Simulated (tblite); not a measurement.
C7H14NOSi (charge +1).
Geometry (GFN2-xTB, Å), atoms numbered from 1 in this order:
```xyz
24
C7H14NOSi angstrom
C     -1.678    1.163    0.756
N     -1.362    0.022   -0.132
C     -1.479    0.449   -1.544
C     -2.294   -1.088    0.133
C      0.009   -0.401    0.117
C      0.560   -1.581    0.517
C      1.953   -1.334    0.568
C      2.157   -0.033    0.198
Si     3.707    1.054    0.036
O      0.957    0.536   -0.077
H     -0.984    1.979    0.566
H     -1.585    0.857    1.797
H     -2.695    1.505    0.573
H     -2.492    0.793   -1.747
H     -1.246   -0.387   -2.202
H     -0.777    1.257   -1.742
H     -2.209   -1.411    1.169
H     -3.315   -0.759   -0.052
H     -2.070   -1.929   -0.521
H      0.069   -2.503    0.746
H      2.707   -2.039    0.847
H      3.766    1.861    1.252
H      3.467    1.881   -1.144
H      4.821    0.129   -0.108
```

Calculated harmonic vibrations of the isolated species, GFN2-xTB (tblite), most abundant isotopes, no scaling. Against measured fundamentals such values can be off by several per cent, at times by over 20. Modes of hydrogen on silicon can be 10 to 20 % off. The optimisation stopped once no atom felt more than 0.01 eV/Å.

Lowest wavenumbers of the output (negative numbers stand for imaginary wavenumbers):
```
mode    cm-1
  1     -30.2
  2      36.6
  3     106.5
  4     113.8
  5     173.9
  6     204.8
  7     231.3
  8     273.1
  9     292.7
 10     325.7
```

Is this structure a minimum?

Not by this Hessian. 1 mode is imaginary beyond 20i (30i cm⁻¹), so at this level the point lies at or near a first-order saddle. The curvature is small, so loose convergence or finite differences may be the whole cause.

Which atoms move in the imaginary mode?

30i: H22 (Si–H hydrogen) 33 %, H24 (Si–H hydrogen) 32 %, H23 (Si–H hydrogen) 32 %. These are shares of the mass-weighted motion.

What is the remedy?

Step along that mode in both directions, optimise again with tighter thresholds and repeat the frequencies. The zero-point energy of this point (121.6 kcal/mol) counts the 65 real modes alone, and thermal corrections from it aren't those of a minimum.

The GFN2-xTB harmonic vibrations run behind this (24 atoms in its input) took 2 s of wall time on one thread of Arm Neoverse N1, with a peak memory of 0.18 GiB. The host was shared with other jobs.
